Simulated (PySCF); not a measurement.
Isomers of CH8Si3. All species are isolated molecules in the gas phase. One relaxed conformer stands for each flexible species; it need not be the lowest. Strings in code marks are SMILES.

The numbers are results of ωB97X-D3(BJ)/def2-TZVP // PBE0-D3(BJ)/def2-TZVP (PySCF 2.14.0), not measurements. All candidates: neutral, multiplicity 1. Excitations are Tamm–Dancoff values on a coarser integration grid. The basis has no diffuse functions, so Rydberg states are missing or too high.

The T1 excitation (TDA) is 4.63 eV and the S1 excitation (TDA) is 5.23 eV. The brightest of the four lowest singlets (TDA) comes out as 6.06 eV.

Question: Say which member has these values.
A) `C/[SiH]=[SiH]/[SiH3]`
B) `[SiH3]/C=[SiH]\[SiH3]`
C) `C[Si](=[SiH2])[SiH3]`
D) `C1[SiH2][SiH2][SiH2]1`

Answer: D, `C1[SiH2][SiH2][SiH2]1`. The others give `[SiH3]/C=[SiH]\[SiH3]`: 2.64 eV, 4.92 eV, 4.92 eV; `C/[SiH]=[SiH]/[SiH3]`: 1.96 eV, 4.20 eV, 4.20 eV; `C[Si](=[SiH2])[SiH3]`: 2.03 eV, 4.06 eV, 4.22 eV
